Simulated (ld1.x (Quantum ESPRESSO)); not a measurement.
## zirconium: PAW pseudisation with PBE, scalar-relativistic reference atom.

```json
{
 "Element": "zirconium",
 "Generator": "ld1.x (Quantum ESPRESSO) 7.5",
 "Type": "PAW",
 "Functional": "PBE",
 "Relativity": "scalar-relativistic",
 "Frozen core": "[Ar] 3d10",
 "Valence charge": "12",
 "Reference configuration": "4s2 4p6 4d2 5s2 5p0",
 "Partial waves": "4s (bound): rcut 0.45, rcutus 0.50 bohr; 5s (bound): rcut 0.45, rcutus 0.50 bohr; 4p (bound): rcut 1.90, rcutus 2.65 bohr; 5p (bound, empty): rcut 1.90, rcutus 2.65 bohr; 4d (bound): rcut 2.15, rcutus 2.90 bohr; 4d channel at 4.05 Ry: rcut 2.15, rcutus 2.90 bohr",
 "Local potential": "all-electron potential smoothed inside 1.65 bohr (lloc = -1)",
 "Core correction": "Bessel-smoothed model core, default radius (core density twice the valence density)",
 "Augmentation charge": "BESSEL, radius 0.45 bohr"
}
```

All-electron outer shells of the reference configuration (PBE, scalar-relativistic, ld1.x):

```json
{"shell": "3p", "level (eV)": "-317.66", "outermost node (bohr)": "0.18", "outermost maximum (bohr)": "0.40"}
{"shell": "3d", "level (eV)": "-174.71", "outermost node (bohr)": "–", "outermost maximum (bohr)": "0.35"}
{"shell": "4s", "level (eV)": "-54.50", "outermost node (bohr)": "0.55", "outermost maximum (bohr)": "1.08"}
{"shell": "4p", "level (eV)": "-32.46", "outermost node (bohr)": "0.56", "outermost maximum (bohr)": "1.17"}
{"shell": "5s", "level (eV)": "-4.44", "outermost node (bohr)": "1.47", "outermost maximum (bohr)": "3.15"}
{"shell": "4d", "level (eV)": "-3.60", "outermost node (bohr)": "0.58", "outermost maximum (bohr)": "1.59"}
{"shell": "5p", "level (eV)": "-1.47", "outermost node (bohr)": "1.70", "outermost maximum (bohr)": "4.15"}
```

Does the generator finish with these settings?

No. ld1.x (Quantum ESPRESSO) 7.5 stopped with "run_pseudo: Errors in PS-KS equation": the pseudo-atom solver did not find the valence states with the expected number of nodes, which is the usual sign of a ghost state. The 4s radius of 0.50 bohr lies inside the outermost node of the all-electron wave at 0.55 bohr. Before that it printed "Warning: n=1, l=0 expected 0 nodes, found 1".

Timing: the run behind this lasted 0.58 s of wall time on one thread (processor not recorded).
